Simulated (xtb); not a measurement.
xtb input:

```bash
xtb mol.xyz --gfn 1 --sp --chrg 0 --uhf 1
```
mol.xyz:
```
5

P     -0.18321895    -0.51575749     0.25921760
O      1.30228208    -0.16355425    -0.31807012
O     -0.88910258     0.96060963    -0.02928492
H      1.29508314     0.45268916    -1.06392980
H     -1.85223500     0.90723024    -0.04549401
```

**Question.** Predict the final energy.

**Answer.** -13.13584 Eh (GFN1-xTB).
